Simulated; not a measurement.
Someone proposes this structure and relaxes it. C2H8Cl2Si2 (intended: SMILES C[Si@H](Cl)C[SiH2]Cl), torsions set: Cl3-Si2-C4-Si5 = 0 deg, Si2-C4-Si5-Cl6 = -60 deg, H7-C1-Si2-Cl3 = 180 deg.

```xyz
14

C     -1.3512    -1.5061     0.9413
Si     0.3472    -0.9238     0.4322
Cl     1.2002     0.1507     2.0149
C      0.1923     0.1589    -1.0851
Si     0.8446     1.8767    -0.7377
Cl    -0.2314     2.7697     0.8218
H     -1.8111    -2.0767     0.1085
H     -1.9852    -0.6287     1.1837
H     -1.2655    -2.1588     1.8342
H      1.1810    -2.0946     0.1217
H      0.7896    -0.2889    -1.9056
H     -0.8706     0.2171    -1.3971
H      2.2707     1.8067    -0.3854
H      0.6894     2.6976    -1.9475
```
Charge 0, spin multiplicity 1.

Level of theory: PBE0/def2-TZVP, restricted.

After 28 energy evaluations the energy has fallen by 0.279 eV and the intended bonds are there. The end point (C1): very flat minimum (lowest mode 12 cm⁻¹; its symmetry is not resolved). The set torsions now read -56, -66, -180°.

Final geometry:
```xyz
14

C     -1.2511    -1.1441     1.1700
Si     0.3665    -1.1855     0.2607
Cl     1.9061    -0.8577     1.6038
C      0.5090     0.0803    -1.1071
Si     0.5154     1.8946    -0.6927
Cl    -1.3139     2.4588     0.0818
H     -2.0794    -1.3158     0.4767
H     -1.4090    -0.1802     1.6568
H     -1.2729    -1.9276     1.9306
H      0.6059    -2.5350    -0.3120
H      1.4507    -0.1193    -1.6352
H     -0.2981    -0.1041    -1.8269
H      1.5490     2.2316     0.3116
H      0.7219     2.7039    -1.9182
```

Another start of this set ends 0.017 eV lower at this level (same bonds; that end against this one: another conformation, C–Si–C–Si torsions 170° against 65°; C1). Bonds are judged by distance (1.2 times the sum of covalent radii, 1.32 for bridging hydrogen, 1.5 where pieces are held stiffly; atoms across a flat four-ring of two O, N, S or halogen bridges, and doubly bridged s-block atoms, are not joined).
